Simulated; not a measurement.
The argon ion Ar+, 17 electrons, occupied as [Ne] 3s2 3p5.

All-electron calculation, non-relativistic Kohn-Sham, PBE, spin-polarised, spherical densities, point nucleus; open shells are filled with parallel spins first. Program: a radial shooting solver on a logarithmic mesh with Libxc functionals.

Energy parts (hartree):
part                       energy
total                  -526.76506
kinetic                 526.18131
electron-nucleus      -1245.77614
Hartree                 223.11963
exchange-correlation    -30.28986

Orbitals (lengths in bohr, moments of r in powers of bohr; <r^-3> diverges for s and p1/2):
orbital	occ.	eigenvalue (hartree)	<r^2>	<r^-3>
1s up	1	-114.6882	0.009984	-
1s down	1	-114.6807	0.009983	-
2s up	1	-11.34340	0.2055	-
2s down	1	-11.33681	0.2054	-
2p up	3	-8.95896	0.1768	124.9
2p down	3	-8.94939	0.1767	124.8
3s up	1	-1.35888	2.176	-
3s down	1	-1.31731	2.194	-
3p up	3	-0.83118	2.830	11.23
3p down	2	-0.79257	2.891	11.09

The highest occupied level is 3p down at -21.567 eV. The spin density at the nucleus is -0.0228 e/bohr^3 (1s -0.1431, 2s 0.0632, 3s 0.0572), a Fermi contact field of -1.19 T. The density falls to 0.001 e/bohr^3 at r = 3.44 bohr. Summed over all electrons, <r^2> = 20.13 bohr^2, which gives a Langevin (diamagnetic) susceptibility term of -15.9 x 10^-6 cm^3/mol. The electron density at the nucleus is 3848 e/bohr^3.

Run time: the run behind this needed 0.14 s on one thread (processor not recorded).
